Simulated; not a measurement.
## Ligand exchange: C4H9Br + BH2(OH) → C4H10O + BH2Br

Species: C4H9Br (2-bromo-2-methylpropane) `CC(C)(C)Br`, singlet; BH2(OH), singlet; C4H10O `CC(C)(C)O`, singlet; BH2Br `BBr`, singlet. The partners trade Br for OH: C–Br and B–OH bonds give way to C–OH and B–Br.

Shapes, held fixed at every level: PBE0-D4/def2-TZVP. Flexible molecules stand in one conformer, not always the lowest. Programs: an electronic-structure code. Electronic energies: no zero-point or thermal term.

| level | kind | ΔE (kJ/mol) | less CCSD(T)/def2-TZVPP |
| --- | --- | --- | --- |
| HF/def2-TZVPP | Hartree–Fock | +74.3 | -10.2 |
| B3LYP-D4/def2-TZVPP | global hybrid | +87.7 | +3.2 |
| PBE0-D4/def2-TZVPP | global hybrid | +81.6 | -2.9 |
| MP2/def2-SVP | perturbation theory | +91.6 | +7.1 |
| CCSD(T)/def2-SVP | coupled cluster or CI | +84.1 | -0.4 |
| CCSD/def2-SVP | coupled cluster or CI | +82.0 | -2.5 |
| CCSD/def2-TZVPP | coupled cluster or CI | +82.3 | -2.2 |
| CCSD(T)/def2-TZVPP | coupled cluster or CI | +84.5 | 0.0 |

The highest level, CCSD(T)/def2-TZVPP, gives ΔE = +84.5 kJ/mol; the levels span +74.3 to +91.6. The column of differences is taken from that level and isn't an error. No measured value is set beside it here. Relativity is left out for Br unless named. Correlated rows may include outer-core shells of Br, which these sets cover unevenly.

Time and hardware: 19 timed runs behind this (inputs of 4 to 15 atoms) took 0.3 s to 17 min of wall time each (median 4.6 s), on 2 to 4 threads of AMD EPYC 7R13 or Arm Neoverse V1 (where recorded), plus one NVIDIA H100 GPU for 5 of the runs. Some hosts and some GPUs were shared, and the program was a development build.
